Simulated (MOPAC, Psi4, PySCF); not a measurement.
Torsional profile of SMILES c1(cccc(c1)CC)C. Scanned: dihedral C1–C2–C3–C4; all other coordinates were relaxed at GFN2-xTB. Points at φ and −φ are mirror images.

Atom numbering (GFN2-xTB optimised geometry, Å):
```
21

C      2.8211    -0.5444     0.5745
C      2.0868    -0.1195    -0.6987
C      0.6772     0.2915    -0.3796
C      0.3804     1.6063    -0.0487
C     -0.9129     1.9679     0.2851
C     -1.9198     1.0207     0.2940
C     -1.6446    -0.3022    -0.0318
C     -2.7426    -1.3232    -0.0359
C     -0.3438    -0.6495    -0.3646
H      3.8411    -0.8450     0.3452
H      2.8522     0.2786     1.2850
H      2.3090    -1.3812     1.0445
H      2.6202     0.7142    -1.1601
H      2.0795    -0.9526    -1.4047
H      1.1647     2.3500    -0.0550
H     -1.1366     2.9940     0.5398
H     -2.9290     1.3064     0.5547
H     -3.4037    -1.1591    -0.8873
H     -3.3418    -1.2461     0.8697
H     -2.3393    -2.3305    -0.1053
H     -0.1180    -1.6760    -0.6210
```

Methods: PM3, restricted, heats of formation // GFN2-xTB (MOPAC); RHF/6-31G* = restricted Hartree-Fock/6-31G*, spherical d, density fitting // GFN2-xTB run with PySCF; PBE/def2-SVP // GFN2-xTB (Psi4); RKS-B3LYP/6-311+G** = PySCF with restricted B3LYP/6-311+G**, spherical d, density fitting // GFN2-xTB; PM6, restricted, heats of formation // GFN2-xTB (MOPAC); PBE-D3(BJ)/def2-SVP // GFN2-xTB (Psi4).

Energies in kcal/mol, each method relative to its own lowest point.

```json
[
 {"φ / °": "-165", "PM3": "1.0", "RHF/6-31G*": "1.4", "PBE/def2-SVP": "0.7", "RKS-B3LYP/6-311+G**": "1.0", "PM6": "0.8", "PBE-D3(BJ)/def2-SVP": "0.7"},
 {"φ / °": "-150", "PM3": "0.9", "RHF/6-31G*": "1.3", "PBE/def2-SVP": "0.8", "RKS-B3LYP/6-311+G**": "0.9", "PM6": "0.6", "PBE-D3(BJ)/def2-SVP": "0.8"},
 {"φ / °": "-135", "PM3": "0.6", "RHF/6-31G*": "1.0", "PBE/def2-SVP": "0.6", "RKS-B3LYP/6-311+G**": "0.7", "PM6": "0.4", "PBE-D3(BJ)/def2-SVP": "0.7"},
 {"φ / °": "-120", "PM3": "0.2", "RHF/6-31G*": "0.4", "PBE/def2-SVP": "0.3", "RKS-B3LYP/6-311+G**": "0.3", "PM6": "0.2", "PBE-D3(BJ)/def2-SVP": "0.4"},
 {"φ / °": "-105", "PM3": "0.0", "RHF/6-31G*": "0.1", "PBE/def2-SVP": "0.1", "RKS-B3LYP/6-311+G**": "0.1", "PM6": "0.0", "PBE-D3(BJ)/def2-SVP": "0.1"},
 {"φ / °": "-90", "PM3": "0.0", "RHF/6-31G*": "0.0", "PBE/def2-SVP": "0.0", "RKS-B3LYP/6-311+G**": "0.0", "PM6": "0.0", "PBE-D3(BJ)/def2-SVP": "0.0"},
 {"φ / °": "-75", "PM3": "0.0", "RHF/6-31G*": "0.1", "PBE/def2-SVP": "0.1", "RKS-B3LYP/6-311+G**": "0.1", "PM6": "0.0", "PBE-D3(BJ)/def2-SVP": "0.1"},
 {"φ / °": "-60", "PM3": "0.2", "RHF/6-31G*": "0.5", "PBE/def2-SVP": "0.3", "RKS-B3LYP/6-311+G**": "0.3", "PM6": "0.2", "PBE-D3(BJ)/def2-SVP": "0.4"},
 {"φ / °": "-45", "PM3": "0.6", "RHF/6-31G*": "1.0", "PBE/def2-SVP": "0.7", "RKS-B3LYP/6-311+G**": "0.7", "PM6": "0.4", "PBE-D3(BJ)/def2-SVP": "0.7"},
 {"φ / °": "-30", "PM3": "0.9", "RHF/6-31G*": "1.3", "PBE/def2-SVP": "0.7", "RKS-B3LYP/6-311+G**": "0.9", "PM6": "0.6", "PBE-D3(BJ)/def2-SVP": "0.8"},
 {"φ / °": "-15", "PM3": "1.0", "RHF/6-31G*": "1.3", "PBE/def2-SVP": "0.6", "RKS-B3LYP/6-311+G**": "0.9", "PM6": "0.7", "PBE-D3(BJ)/def2-SVP": "0.6"},
 {"φ / °": "0", "PM3": "1.1", "RHF/6-31G*": "1.3", "PBE/def2-SVP": "0.5", "RKS-B3LYP/6-311+G**": "0.9", "PM6": "0.8", "PBE-D3(BJ)/def2-SVP": "0.5"},
 {"φ / °": "15", "PM3": "1.0", "RHF/6-31G*": "1.3", "PBE/def2-SVP": "0.6", "RKS-B3LYP/6-311+G**": "0.9", "PM6": "0.7", "PBE-D3(BJ)/def2-SVP": "0.6"},
 {"φ / °": "30", "PM3": "0.9", "RHF/6-31G*": "1.3", "PBE/def2-SVP": "0.7", "RKS-B3LYP/6-311+G**": "0.9", "PM6": "0.6", "PBE-D3(BJ)/def2-SVP": "0.8"},
 {"φ / °": "45", "PM3": "0.6", "RHF/6-31G*": "1.0", "PBE/def2-SVP": "0.7", "RKS-B3LYP/6-311+G**": "0.7", "PM6": "0.4", "PBE-D3(BJ)/def2-SVP": "0.7"},
 {"φ / °": "60", "PM3": "0.2", "RHF/6-31G*": "0.5", "PBE/def2-SVP": "0.3", "RKS-B3LYP/6-311+G**": "0.3", "PM6": "0.2", "PBE-D3(BJ)/def2-SVP": "0.4"},
 {"φ / °": "75", "PM3": "0.0", "RHF/6-31G*": "0.1", "PBE/def2-SVP": "0.1", "RKS-B3LYP/6-311+G**": "0.1", "PM6": "0.0", "PBE-D3(BJ)/def2-SVP": "0.1"},
 {"φ / °": "90", "PM3": "0.0", "RHF/6-31G*": "0.0", "PBE/def2-SVP": "0.0", "RKS-B3LYP/6-311+G**": "0.0", "PM6": "0.0", "PBE-D3(BJ)/def2-SVP": "0.0"},
 {"φ / °": "105", "PM3": "0.0", "RHF/6-31G*": "0.1", "PBE/def2-SVP": "0.1", "RKS-B3LYP/6-311+G**": "0.1", "PM6": "0.0", "PBE-D3(BJ)/def2-SVP": "0.1"},
 {"φ / °": "120", "PM3": "0.2", "RHF/6-31G*": "0.4", "PBE/def2-SVP": "0.3", "RKS-B3LYP/6-311+G**": "0.3", "PM6": "0.2", "PBE-D3(BJ)/def2-SVP": "0.4"},
 {"φ / °": "135", "PM3": "0.6", "RHF/6-31G*": "1.0", "PBE/def2-SVP": "0.6", "RKS-B3LYP/6-311+G**": "0.7", "PM6": "0.4", "PBE-D3(BJ)/def2-SVP": "0.7"},
 {"φ / °": "150", "PM3": "0.9", "RHF/6-31G*": "1.3", "PBE/def2-SVP": "0.8", "RKS-B3LYP/6-311+G**": "0.9", "PM6": "0.6", "PBE-D3(BJ)/def2-SVP": "0.8"},
 {"φ / °": "165", "PM3": "1.0", "RHF/6-31G*": "1.4", "PBE/def2-SVP": "0.7", "RKS-B3LYP/6-311+G**": "1.0", "PM6": "0.8", "PBE-D3(BJ)/def2-SVP": "0.7"},
 {"φ / °": "180", "PM3": "1.1", "RHF/6-31G*": "1.4", "PBE/def2-SVP": "0.6", "RKS-B3LYP/6-311+G**": "1.0", "PM6": "0.8", "PBE-D3(BJ)/def2-SVP": "0.6"}
]
```

Root-mean-square difference from the PBE-D3(BJ)/def2-SVP profile, itself a level with limits, after the best constant shift (kcal/mol): PM3 0.2, RHF/6-31G* 0.3, PBE/def2-SVP 0.0, RKS-B3LYP/6-311+G** 0.2, PM6 0.2.
